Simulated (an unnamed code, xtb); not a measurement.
# Ligand exchange: CH3Br + C3H4BF → BrF + C4H7B

Species: CH3Br (bromomethane) `CBr`, singlet; C3H4BF `C#CB(C)F`, singlet; BrF (bromine fluoride), singlet; C4H7B `C#CB(C)C`, singlet. The partners trade CH3 for F: Br–CH3 and B–F bonds give way to Br–F and B–CH3.

Shapes, held fixed at every level: PBE0-D4/def2-TZVP. Programs: unnamed code, xtb 6.7.1. The zero-point and thermal change to 298 K, harmonic and unscaled (PBE0-D4/def2-TZVP), is -4.5 kJ/mol.

```json
{"level": "GFN1-xTB", "kind": "semi-empirical", "ΔH(298 K) (kJ/mol)": "+205.6", "less CCSD(T)/def2-TZVPP": "-116.1", "core time (sum over the molecules)": "–"}
{"level": "SPW92/def2-TZVPP", "kind": "LDA", "ΔH(298 K) (kJ/mol)": "+304.4", "less CCSD(T)/def2-TZVPP": "-17.3", "core time (sum over the molecules)": "11 s"}
{"level": "PBE0-D4/def2-TZVPP", "kind": "global hybrid", "ΔH(298 K) (kJ/mol)": "+309.6", "less CCSD(T)/def2-TZVPP": "-12.1", "core time (sum over the molecules)": "23 s"}
{"level": "r2SCAN0-D4/def2-TZVPP", "kind": "global hybrid", "ΔH(298 K) (kJ/mol)": "+323.6", "less CCSD(T)/def2-TZVPP": "+1.9", "core time (sum over the molecules)": "38 s"}
{"level": "wB97M-V/def2-TZVPP", "kind": "range-separated hybrid", "ΔH(298 K) (kJ/mol)": "+310.3", "less CCSD(T)/def2-TZVPP": "-11.4", "core time (sum over the molecules)": "88 s"}
{"level": "wB97X-V/def2-TZVPP", "kind": "range-separated hybrid", "ΔH(298 K) (kJ/mol)": "+309.5", "less CCSD(T)/def2-TZVPP": "-12.2", "core time (sum over the molecules)": "62 s"}
{"level": "MP2/def2-SVP", "kind": "perturbation theory", "ΔH(298 K) (kJ/mol)": "+346.8", "less CCSD(T)/def2-TZVPP": "+25.1", "core time (sum over the molecules)": "–"}
{"level": "CCSD/def2-TZVPP", "kind": "coupled cluster or CI", "ΔH(298 K) (kJ/mol)": "+325.5", "less CCSD(T)/def2-TZVPP": "+3.8", "core time (sum over the molecules)": "–"}
{"level": "CCSD(T)/def2-TZVPP", "kind": "coupled cluster or CI", "ΔH(298 K) (kJ/mol)": "+321.7", "less CCSD(T)/def2-TZVPP": "0.0", "core time (sum over the molecules)": "14 min"}
```

The highest level, CCSD(T)/def2-TZVPP, gives ΔH(298 K) = +321.7 kJ/mol; the levels span +205.6 to +346.8. GFN1-xTB strays far from the other rows. The column of differences is taken from that level and isn't an error. No measured value is set beside it here. Relativity is left out for Br. Outer-core shells of Br are correlated, in sets that cover them unevenly. Core time is wall time times threads, on shared x86 and Arm servers, and rough.

Cost, on various AMD EPYC, Arm Neoverse and Intel Xeon processors (where recorded), for example: CCSD(T)/def2-SVP single point in the unnamed code (4 runs, 2 to 12 atoms), 0.4 to 7.5 s each on 2 to 4 threads; wB97M-V/def2-TZVPP single point in the unnamed code (4 runs, 2 to 12 atoms), 1.6 to 15 s each on 2 to 4 threads; PBE0-D4/def2-TZVP vibrational analysis in the unnamed code (4 runs, 2 to 12 atoms), 7 s to 3.7 min each on 2 to 4 threads. This isn't a like-for-like benchmark. Some hosts were shared, so the times are rough. The unnamed code was a development build.
